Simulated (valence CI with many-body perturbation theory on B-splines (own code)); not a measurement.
## Hyperfine factors and g values of Fl X

Computed by configuration interaction combined with many-body perturbation theory (CI+MBPT): five valence electrons over a frozen Dirac-Fock core [Rn] 5f14, a basis of 7 s, 7 p, 8 d, 6 f, 4 g, 1 h functions for each j, with the one-electron correlation potential Σ1, the two-electron term Σ2, the three-electron term Σ3, Breit, model QED; selected CI, second order for the rest, scaled by the run's own slope (own B-spline code, finite nucleus).

No measured spectrum was set against this ion. As an estimate, terms of the open shell hold to 2 to 4 % of their energy, and close levels can change places. Core correlation moves these levels by up to 16000 cm⁻¹, and in measured spectra 5 to 20 % of such shifts remained as error; rates that hang on mixing are uncertain with them. Among the levels kept, up to 850 cm⁻¹ of a level comes from second order outside the variational space, and about a tenth of that is noise between levels of different J, which matters for small intervals. Only levels of the ground parity were solved; by the run's estimate the other parity begins above the list, which can be wrong where configurations are misplaced. The start configuration was taken from a lighter ion of the sequence.

A/g_I is the dipole constant over the nuclear g factor μ/I (μ in nuclear magnetons, uniformly magnetised nucleus), B/Q the quadrupole constant per barn. Both hold the static response of the core; the bare values leave it out. Large factors of s and p1/2 electrons are usually good to 5 to 10 %; those of open d and f shells near neutrality can be off by tens of per cent, and small factors of p3/2, d and f electrons come from cancelling terms and can be off by a factor of two or in sign, in half-filled shells by more. B is blank for J = 1/2, where it vanishes, and for nearly pure S terms. Energies count from the lowest level.

Levels are named by their leading jj configuration (3d3/2^4 stands for four electrons in 3d with j = 3/2), which in mixed levels can hold well under half, so a name can repeat and another be missing. Letters in brackets count levels of one name in rising energy.

| Level | E (eV) | g | A/g_I (MHz) | A/g_I bare | B/Q (MHz/b) | B/Q bare |
| --- | --- | --- | --- | --- | --- | --- |
| (6d3/2^4 6d5/2) J=5/2 | 0.000 | 1.381 | -3580 | 1700 | 4040 | 2720 |
| (6d3/2^3 6d5/2^2) J=5/2 [a] | 3.994 | 1.331 | -2300 | 725 | 1710 | 1090 |
| (6d3/2^3 6d5/2^2) J=7/2 [a] | 5.561 | 1.169 | -81.2 | 2130 | 5700 | 4850 |
| (6d3/2^3 6d5/2^2) J=3/2 [a] | 5.682 | 1.205 | -699 | 3520 | 4150 | 3440 |
| (6d3/2^3 6d5/2^2) J=11/2 | 6.005 | 1.123 | 166 | 3000 | -966 | -1600 |
| (6d3/2^3 6d5/2^2) J=9/2 | 6.412 | 1.148 | -119 | 2590 | 5240 | 4280 |
| (6d3/2^3 6d5/2^2) J=5/2 [b] | 6.591 | 1.148 | -707 | 2230 | 42.0 | 272 |
| (6d3/2^3 6d5/2^2) J=1/2 | 6.747 | 1.802 | 8510 | 13200 |  |  |
| (6d3/2^3 6d5/2^2) J=7/2 [b] | 7.369 | 1.081 | 257 | 2970 | -5810 | -5010 |
| (6d3/2^3 6d5/2^2) J=3/2 [b] | 8.933 | 0.793 | 3370 | 4580 | -5200 | -4410 |
| (6d3/2^2 6d5/2^3) J=5/2 [a] | 9.544 | 1.284 | -1010 | 783 | 264 | 62.9 |
| (6d3/2^2 6d5/2^3) J=7/2 [a] | 10.497 | 1.221 | -824 | 1900 | 76.1 | 132 |
| (6d3/2^2 6d5/2^3) J=11/2 | 10.860 | 1.088 | 972 | 3010 | 37.5 | -65.9 |
| (6d3/2^2 6d5/2^3) J=9/2 [a] | 10.954 | 1.150 | 723 | 3050 | -659 | -528 |
| (6d3/2^2 6d5/2^3) J=1/2 [a] | 11.042 | 0.555 | 10500 | 11900 |  |  |
| (6d3/2^2 6d5/2^3) J=3/2 [a] | 11.486 | 1.169 | 499 | 3120 | 92.5 | -61.3 |
| (6d3/2^2 6d5/2^3) J=5/2 [b] | 11.586 | 1.002 | 1490 | 3130 | -866 | -602 |
| (6d3/2^2 6d5/2^3) J=13/2 | 11.682 | 1.076 | 926 | 3180 | -57.2 | -116 |
| (6d3/2^2 6d5/2^3) J=7/2 [b] | 12.564 | 1.001 | 1710 | 3910 | 357 | 416 |
| (6d3/2^2 6d5/2^3) J=9/2 [b] | 12.586 | 1.113 | 640 | 2970 | 381 | 407 |
| (6d3/2^2 6d5/2^3) J=5/2 [c] | 12.768 | 1.049 | 2260 | 4130 | 686 | 466 |
| (6d3/2^4 7s) J=1/2 | 12.940 | 2.497 | 339000 | 320000 |  |  |
| (6d3/2^2 6d5/2^3) J=3/2 [b] | 13.069 | 0.855 | 2980 | 4350 | 490 | 427 |
| (6d3/2^2 6d5/2^3) J=1/2 [b] | 13.497 | 1.831 | -2210 | 4190 |  |  |
| (6d3/2^2 6d5/2^3) J=7/2 [c] | 13.644 | 1.047 | 982 | 3420 | -925 | -762 |
| (6d3/2^2 6d5/2^3) J=9/2 [c] | 14.715 | 1.107 | 1180 | 3410 | 1680 | 1750 |
| (6d3/2 6d5/2^4) J=5/2 [a] | 15.999 | 1.296 | -601 | 2720 | -1270 | -974 |
| (6d3/2^2 6d5/2^3) J=3/2 [c] | 16.180 | 1.190 | 1060 | 3580 | -1630 | -1270 |
| (6d3/2^2 6d5/2^3) J=5/2 [d] | 16.742 | 1.120 | 2370 | 3060 | 876 | 1140 |
| (6d3/2^3 6d5/2 7s) J=3/2 [a] | 16.746 | 1.741 | 99000 | 94000 | 1320 | 944 |
| (6d3/2 6d5/2^4) J=7/2 [a] | 17.218 | 1.188 | 205 | 2750 | -6440 | -5520 |
| (6d3/2 6d5/2^4) J=3/2 [a] | 17.459 | 1.011 | 6000 | 6460 | -4350 | -3740 |
| (6d3/2 6d5/2^4) J=11/2 | 17.732 | 1.074 | 1180 | 3180 | 906 | 1550 |
| (6d3/2 6d5/2^4) J=9/2 | 18.339 | 1.118 | 2350 | 4280 | -6250 | -5280 |
| (6d3/2^3 6d5/2 7s) J=5/2 [a] | 18.415 | 1.472 | 55800 | 54700 | 4890 | 3890 |
| (6d3/2^3 6d5/2 7s) J=1/2 | 18.753 | 1.199 | -72800 | -68000 |  |  |
| (6d3/2 6d5/2^4) J=5/2 [b] | 18.853 | 1.121 | -149 | 2210 | 516 | 311 |
| (6d3/2^3 6d5/2 7s) J=7/2 [a] | 18.856 | 1.180 | 16000 | 17500 | 4810 | 3550 |
| (6d3/2^3 6d5/2 7s) J=9/2 | 18.976 | 1.245 | 42800 | 42400 | -760 | -1730 |
| (6d3/2 6d5/2^4) J=7/2 [b] | 19.130 | 1.074 | 10100 | 11400 | 6140 | 5010 |

The run behind this took 11 min on one thread of Intel Xeon at 2.3 GHz. The host was shared with other jobs.
